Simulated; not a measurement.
All-electron atom: Th in [Rn] 6d2 7s2.

Calculated with a radial shooting solver on a logarithmic mesh with Libxc functionals: Dirac Kohn-Sham, PBE, spin-unpolarised, spherical densities, finite nucleus; open shells fill j = l - 1/2 first; Fermi nuclear charge, rms radius 5.7848 fm.

Energy parts (eV):
total: -721704.19
kinetic: 872723.85
electron-nucleus: -1852120.79
Hartree: 270191.50
exchange-correlation: -12498.75

Orbitals (lengths in bohr, moments of r in powers of bohr; <r^-3> diverges for s and p1/2):
| orbital | occ. | eigenvalue (eV) | <r^-3> | small-component weight |
|---|---|---|---|---|
| 1s1/2 | 2 | -109663.9 | - | 1.21e-01 |
| 2s1/2 | 2 | -20314.83 | - | 2.84e-02 |
| 2p1/2 | 2 | -19592.83 | - | 2.85e-02 |
| 2p3/2 | 4 | -16160.28 | 32620 | 2.43e-02 |
| 3s1/2 | 2 | -5090.317 | - | 9.71e-03 |
| 3p1/2 | 2 | -4758.250 | - | 9.67e-03 |
| 3p3/2 | 4 | -3972.117 | 8014 | 8.44e-03 |
| 3d3/2 | 4 | -3435.236 | 1422 | 8.33e-03 |
| 3d5/2 | 6 | -3273.880 | 1108 | 8.02e-03 |
| 4s1/2 | 2 | -1279.209 | - | 3.49e-03 |
| 4p1/2 | 2 | -1129.862 | - | 3.39e-03 |
| 4p3/2 | 4 | -927.2691 | 2086 | 2.92e-03 |
| 4d3/2 | 4 | -686.3458 | 345.1 | 2.71e-03 |
| 4d5/2 | 6 | -648.8632 | 261.9 | 2.59e-03 |
| 4f5/2 | 6 | -332.8963 | 63.48 | 2.25e-03 |
| 4f7/2 | 8 | -323.3410 | 59.57 | 2.20e-03 |
| 5s1/2 | 2 | -281.2454 | - | 1.09e-03 |
| 5p1/2 | 2 | -224.2851 | - | 9.98e-04 |
| 5p3/2 | 4 | -177.8907 | 475.9 | 8.41e-04 |
| 5d3/2 | 4 | -94.2043 | 64.00 | 6.56e-04 |
| 5d5/2 | 6 | -87.3720 | 47.97 | 6.22e-04 |
| 6s1/2 | 2 | -45.2980 | - | 2.67e-04 |
| 6p1/2 | 2 | -28.8975 | - | 2.13e-04 |
| 6p3/2 | 4 | -21.0981 | 77.35 | 1.67e-04 |
| 6d3/2 | 2 | -3.2631 | 4.965 | 6.75e-05 |
| 6d5/2 | 0 | -2.7530 | 3.489 | 6.02e-05 |
| 7s1/2 | 2 | -4.3263 | - | 3.69e-05 |

The highest occupied level is 6d3/2 at -3.263 eV. Summed over all electrons, <r^2> = 109.8 bohr^2, which gives a Langevin (diamagnetic) susceptibility term of -87 x 10^-6 cm^3/mol. The electron density at the nucleus is 5.217e+06 e/bohr^3. For comparison, the ionisation energy in NIST's Atomic Spectra Database is 6.307 eV (measured). In exact Kohn-Sham theory the highest level is minus the ionisation energy, but local and semilocal functionals leave it too shallow, through self-interaction and a potential that decays too fast; potentials with the right tail come closer. The density falls to 0.001 e/bohr^3 at r = 5.46 bohr.

Beside tabulated values, note that spin-unpolarised runs miss the spin-polarisation part of the exchange energy of open shells.

Timing: the run behind this took 0.26 s of wall time on one thread (processor not recorded).
